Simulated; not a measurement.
The numbers below are computed, except where a source is named.
Species: K+. Configuration: [Ar].

Code: a radial shooting solver on a logarithmic mesh with Libxc functionals. Model: scalar-relativistic Kohn-Sham, PBE, spin-polarised, spherical densities, finite nucleus; Fermi nuclear charge, rms radius 3.4349 fm.

Energy parts (Ry):
| part | energy |
|---|---|
| total | -1203.85475 |
| kinetic | 1211.08663 |
| electron-nucleus | -2856.99626 |
| Hartree | 508.55045 |
| exchange-correlation | -66.49558 |

Orbitals (lengths in bohr, moments of r in powers of bohr; <r^-3> diverges for s and p1/2; r(max) is where P^2 peaks; r(90%) holds 90 % of the orbital's charge):
orbital  occ.  eigenvalue (Ry)  <r^-3>   <1/r>   r(max)  r(90%)
1s          2        -259.3341       -   18.72  0.05302   0.145
2s          2        -26.42785       -   3.799   0.3181   0.604
2p          6        -21.04146   154.9   3.701   0.2627   0.579
3s          2         -3.04669       -   1.099    1.077    1.91
3p          6         -1.82895   14.49  0.9587    1.155    2.22

The highest occupied level is 3p at -24.884 eV. Summed over all electrons, <r^2> = 19.48 bohr^2, which gives a Langevin (diamagnetic) susceptibility term of -15.4 x 10^-6 cm^3/mol. The electron density at the nucleus is 5212 e/bohr^3 (large components only). For comparison, the ionisation energy in NIST's Atomic Spectra Database is 31.625 eV (measured). In exact Kohn-Sham theory the highest level is minus the ionisation energy, but local and semilocal functionals leave it too shallow, through self-interaction and a potential that decays too fast; potentials with the right tail come closer. The density falls to 0.001 e/bohr^3 at r = 3.31 bohr.

The run behind this needed 0.13 s (wall time) on one thread (processor not recorded).
